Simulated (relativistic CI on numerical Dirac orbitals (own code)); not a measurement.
**Es⁷⁵⁺: q coefficients and field-shift factors**

Method of calculation: Dirac-Coulomb-Breit CI, separate exchange-only KLI orbitals for each configuration, derivatives by finite differences, unscaled Slater integrals, QED left out (own radial code, finite nucleus).

CI space (outside the closed core [Ne]): 3s2 3p6 3d6, 3s2 3p5 3d7, 3s2 3p4 3d8, 3s 3p6 3d7, 3p6 3d8, 3s 3p5 3d8, 3s2 3p6 3d5 4s, 3s2 3p6 3d5 4p. Levels of other configurations are missing.

With x = (α/α₀)² − 1 an excitation energy changes as ω = ω₀ + qx; K = 2q/ω₀ is the relative enhancement. Terms are leading LS components, so labels can repeat. The field-shift factor is F = δν/δ⟨r²⟩ for the transition from the lowest level.

Lowest level 3s2 3p6 3d6 3F_4.

```
           Level  ω₀ (cm⁻¹)   q (cm⁻¹)  F (GHz/fm²)
3s2 3p6 3d6 3P_2     104663      22160       -0.565
3s2 3p6 3d6 3P_0     353093      63040         11.3
3s2 3p6 3d6 5D_4    2156838  2.313e+06          254
3s2 3p6 3d6 5D_3    2160727  2.335e+06          254
3s2 3p6 3d6 5D_1    2224492  2.348e+06          255
3s2 3p6 3d6 3H_6    2231728  2.269e+06          255
3s2 3p6 3d6 3G_5    2240568  2.289e+06          254
3s2 3p6 3d6 3F_2    2340250  2.325e+06          253
3s2 3p6 3d6 3D_3    2356671  2.317e+06          256
3s2 3p6 3d6 3P_0    2456422   2.32e+06          256
3s2 3p6 3d6 1G_4    2527337  2.323e+06          262
3s2 3p6 3d6 3F_3    2552567  2.332e+06          261
3s2 3p6 3d6 3P_1    2553452   2.36e+06          261
3s2 3p6 3d6 1D_2    2558666  2.352e+06          262
3s2 3p6 3d6 5D_2    4375112  4.666e+06          506
3s2 3p6 3d6 5D_0    4404720  4.667e+06          511
3s2 3p6 3d6 3H_4    4425355  4.631e+06          508
3s2 3p6 3d6 5D_3    4465452  4.643e+06          508
3s2 3p6 3d6 3H_5    4470710  4.614e+06          510
3s2 3p6 3d6 1I_6    4495316  4.587e+06          511
3s2 3p6 3d6 3F_3    4568107  4.643e+06          511
3s2 3p6 3d6 3D_1    4584178  4.648e+06          508
3s2 3p6 3d6 1G_4    4594271  4.614e+06          510
```

At this charge energies of transitions that change n are usually good to better than 1 %, and those within a shell (Δn = 0) to a few per cent.

**Question.** Which transition from the lowest level has the largest |K|?

**Answer.** 3s2 3p6 3d6 5D_3 at 2160727 cm⁻¹, K = 2.16.
